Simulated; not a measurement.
Reaction (cleavage of the Zn–Si bond): `N[CH2][Zn][SiH3]` + `BS` → `B[S][Zn][CH2]N` + SiH₄

Gas-phase electronic energies from the program, PBE0-D4/def2-TZVP geometries. CBS: MP2 limit from def2 TZ/QZ plus the TZ coupled-cluster correction, frozen cores. This one scheme is used for every species. Functionals use def2-TZVPP. Scalar relativity is left out up to krypton. One conformer a species, not always the lowest.

| level | ΔE (kJ/mol) |
| --- | --- |
| revPBE-D4 | -66.0 |
| B2PLYP | -75.6 |

**Question.** What does CCSD(T)/CBS give? (Best estimate.)

**Answer.** The program gave: -79.1 kJ/mol. The listed levels differ from it by 13.1, 3.5 kJ/mol.

Largest T1 diagnostic among the species: 0.016.

From PBE to PBE0 (25 % exact exchange), in def2-TZVPP and without D4, ΔE moves by −4.6 kJ/mol. At CCSD(T), def2-SVP lies +3.1 kJ/mol from the extrapolated value and def2-TZVPP +1.9 kJ/mol.

Wall-clock times of runs on species here: PBE0-D4/def2-TZVP vibrational analysis (4 runs), 8 to 91 s each. They ran on 2 to 4 threads of AMD EPYC 7R13 (where recorded), plus one NVIDIA H100 GPU for one of the runs. Some shared hosts and GPUs; development build.
